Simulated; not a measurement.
The numbers below are computed, except where a source is named.
All-electron atom: the cobalt ion Co2+ in [Ar] 3d7 (the NIST ground configuration). Code: a radial shooting solver on a logarithmic mesh with Libxc functionals. Model: Dirac Kohn-Sham, XLYP, spin-unpolarised, spherical densities, finite nucleus; open shells fill j = l - 1/2 first; Fermi nuclear charge, rms radius 3.7875 fm.

Normalised radial functions P(r) = r R(r) (large component), r in bohr:

```
   r/bohr * 3d5/2 (the largest magnitude, 0.962, reaches the edge; | marks zero)
 0.003679 *
 0.004791 *
 0.006289 *
 0.008254 *
  0.01083 *
  0.01422 *
  0.01867 *
  0.02431 *
   0.0319 *
  0.04188 |*
  0.05497 |*
  0.07215 | *
   0.0947 |   *
   0.1243 |       *
   0.1619 |            *
   0.2125 |                   *
   0.2789 |                             *
    0.366 |                                        *
   0.4805 |                                                 *
   0.6306 |                                                      *
   0.8212 |                                                    *
    1.078 |                                             *
    1.415 |                                  *
    1.857 |                       *
    2.438 |            *
    3.199 |     *
    4.166 | *
    5.468 *
    7.178 *
    9.421 *
```

3d5/2: eigenvalue -27.029 eV, 0 radial nodes, <r> = 1.03 bohr, 90 % of the charge inside 1.79 bohr.

The calculation behind this needed 0.14 s on one thread (processor not recorded).
